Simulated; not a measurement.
Effect of the nuclear size on neutral seaborgium, [Rn] 5f14 6d4 7s2. All-electron calculation, Dirac Kohn-Sham, exchange-only LDA, spin-unpolarised, spherical densities, finite nucleus; open shells are shared between the two j in proportion to 2j + 1; Fermi nuclear charge, rms radius 5.97 fm. Program: a radial shooting solver on a logarithmic mesh with Libxc functionals. The rms radius is varied about that value; shifts are against it.

rms radius (fm)  total energy shift (eV)  density at nucleus (e/bohr^3)  1s1/2 shift (meV)  2s1/2 shift (meV)  6s1/2 shift (meV)  6p1/2 shift (meV)  7s1/2 shift (meV)  6d5/2 shift (meV)  7p1/2 (empty) shift (meV)
5.2804                              -315                      2.253e+07            -116000             -22900              -93.6              -6.71              -7.82               3.57                      0.748
5.6384                              -152                      2.138e+07             -55600             -11000              -45.0              -3.24              -3.76               1.72                      0.360
5.9666                                 0                      2.043e+07              0.000              0.000              0.000              0.000              0.000              0.000                      0.000
6.4141                               209                      1.928e+07              76900              15200               62.1               4.50               5.19              -2.37                     -0.496
6.5991                               297                      1.884e+07             109000              21500               88.1               6.39               7.36              -3.36                     -0.702

Slopes of the eigenvalues against <r^2> in GHz/fm^2, as finite differences over the two radii next to the reference (eigenvalue slopes, not the field-shift constants of lines): 1s1/2 3430000, 2s1/2 677000, 6s1/2 2770, 6p1/2 200, 7s1/2 232, 6d5/2 -106, 7p1/2 (empty) -22.1.

Cost: 5 timed runs behind this took 0.23 to 0.24 s of wall time each (median 0.24 s), on one thread of Arm Neoverse V2. The hosts were shared with other jobs, which can slow a run.
